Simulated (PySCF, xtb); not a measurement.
C₃H₃ClF₄, SMILES F[C@H](CCl)C(F)(F)F.

Geometry: r2SCAN-D4/def2-SVP. The structure was generated by enumeration; whether it is a known compound was not checked. One conformer was computed; it need not be the lowest.

Method: IEF-PCM-ωB97X/def2-SVP run with PySCF.

The values are the electrostatic part of the solvation free energy, E(continuum) − E(gas) at the gas-phase geometry, in a cavity of scaled van der Waals radii (PySCF's table); cavitation and dispersion terms are not included. In vacuum the orbital gap is 14.36 eV. The dipole moment in vacuum is 3.00 D.

```json
[
 {"solvent": "water", "ε": "78.36", "ΔG(elec) (kcal/mol)": "-5.4", "dipole (D)": "3.90", "gap (eV)": "14.59"},
 {"solvent": "diethylether", "ε": "4.24", "ΔG(elec) (kcal/mol)": "-3.5", "dipole (D)": "3.58", "gap (eV)": "14.52"},
 {"solvent": "benzene", "ε": "2.27", "ΔG(elec) (kcal/mol)": "-2.3", "dipole (D)": "3.37", "gap (eV)": "14.46"}
]
```

For comparison, GFN2-xTB/ALPB(water) (xtb, at the GFN2-xTB geometry, all terms of that model) gives -4.3 kcal/mol.
